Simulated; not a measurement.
`OP[SiH2][SiH3]` + `[CH]1=[CH][GeH2]1` → `[SiH3][C]1=[CH][GeH2]1` + `OP[SiH3]`  (formal exchange of groups at the Si–Si bond)

Isolated molecules relaxed with PBE0-D4/def2-TZVP; ΔE leaves out vibrations. CCSD(T)/CBS is the MP2 limit (def2-TZVPP, def2-QZVPP) plus CCSD(T) − MP2 in def2-TZVPP, frozen cores. Functionals use def2-TZVPP. B3LYP here is the variant with VWN-RPA as its local correlation; programs differ in this. For Ge outer-core shells are correlated without core-valence functions, which leaves a few kJ/mol of doubt a bond. Scalar relativity is left out up to krypton. Each species was taken in one conformer, which may not be the lowest.

`OP[SiH2][SiH3]`:

```xyz
11

O     1.598    1.689   -1.804
P     0.083    1.311   -1.226
Si    0.550   -0.576   -0.071
Si   -1.287   -1.030    1.309
H     1.519    2.013   -2.704
H     0.083    2.110   -0.044
H     1.790   -0.443    0.743
H     0.737   -1.689   -1.041
H    -2.514   -1.217    0.489
H    -1.513    0.099    2.251
H    -1.046   -2.268    2.098
```

`[CH]1=[CH][GeH2]1`:

Z-matrix (Å, degrees):
```
Ge
C 1 1.911
C 1 1.911 2 40.4
H 1 1.530 2 120.1 3 102.3
H 1 1.530 2 120.1 3 -102.3
H 2 1.084 1 152.8 3 180.0
H 3 1.084 1 152.8 2 180.0
```

`[SiH3][C]1=[CH][GeH2]1`:

```xyz
10

Si   -1.305    1.149    0.407
C    -0.025   -0.050   -0.161
C     0.344   -0.767   -1.213
Ge    1.569   -1.090    0.204
H    -2.298    1.442   -0.663
H    -2.008    0.581    1.586
H    -0.637    2.412    0.814
H    -0.020   -0.919   -2.223
H     1.452   -2.364    1.038
H     2.928   -0.394    0.211
```

`OP[SiH3]`:

Cartesian coordinates in Å:
```
O -0.457 -0.172 1.822
P 0.852 -0.327 0.803
Si -0.191 0.025 -1.171
H -0.367 -0.794 2.547
H 1.351 1.008 0.854
H 0.880 0.271 -2.176
H -1.119 1.185 -1.130
H -0.949 -1.196 -1.549
```

```csv
level,ΔE (kJ/mol)
PBE0-D4,-7.6
ωB97M-V,-19.2
r2SCAN,-13.0
B3LYP,-18.3
CCSD(T)/def2-TZVPP,-18.1
MP2/def2-QZVPP,-26.5
MP2/CBS(def2),-26.4
CCSD/CBS(def2),-19.0
```

What does CCSD(T)/CBS give? (An estimate is asked.)

Computed: -18.4 kJ/mol. The listed levels differ from it by 10.8, -0.8, 5.4, 0.1, 0.3, -8.1, -8.0, -0.6 kJ/mol.

Largest T1 diagnostic among the species: 0.014.

CCSD(T)/CBS has its own doubt, a few kJ/mol and more with outer-core shells, so smaller differences from it don't rank the levels.

Wall times of runs on species here (7 to 11 atoms): PBE0-D4/def2-TZVPP single point (4 runs), 1.9 to 2.9 s each on 2 to 4 threads; B97M-V/def2-TZVPP single point (2 runs), 5.5 s each on 2 threads; wB97M-V/def2-TZVPP single point (4 runs), 6 to 12 s each on 2 to 4 threads; PBE0-D4/def2-TZVP relaxation (4 runs), 13 to 18 s each on 2 to 4 threads; CCSD(T)/def2-TZVPP single point (4 runs), 19 s to 1.9 min each on 2 to 4 threads; PBE0-D4/def2-TZVP vibrational analysis (2 runs), 71 to 72 s each on 2 threads. They ran on various Arm Neoverse and Intel Xeon processors. The hosts were shared, so the times are rough. The program was a development build.
